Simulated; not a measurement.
CH8SSi2 can be A, `[SiH3][SiH2]CS`, or B, `C[SiH2][SiH2]S`.

Calculated with an electronic-structure code (gas phase, PBE0-D4/def2-TZVP geometries, no zero-point term in ΔE). CCSD(T)/CBS adds triple-zeta CCSD(T) − MP2 to the extrapolated MP2 energy (def2 sets, frozen cores). Functionals use def2-TZVPP. B3LYP here is the variant with VWN-RPA as its local correlation; programs differ in this. One conformer a species, not always the lowest.

Task: Which isomer does CCSD(T)/CBS put lower? Give the gap. (Estimate.)

Result: the program gave: B, by 115.5 kJ/mol.

Task: Give E(B) − E(A) in kJ/mol with CCSD/def2-TZVPP, MP2/def2-TZVPP, CCSD(T)/def2-TZVPP, PBE-D4, ωB97M-V, PBE0-D4, B3LYP-D4. (Estimate.)

Result: the program gave: CCSD/def2-TZVPP -113.8, MP2/def2-TZVPP -117.7, CCSD(T)/def2-TZVPP -113.3, PBE-D4 -115.2, ωB97M-V -116.2, PBE0-D4 -117.7, B3LYP-D4 -115.2. None reverses the order clearly.

Largest T1 diagnostic: 0.012.

Wall times of runs on species here (12 atoms): PBE-D4/def2-TZVPP single point (2 runs), 1.5 to 2.9 s each; PBE0-D4/def2-TZVP vibrational analysis, 2.6 min. They ran on 4 threads of Arm Neoverse V1 or Intel Xeon Platinum 8581C. The hosts were shared, and the program was a development build.
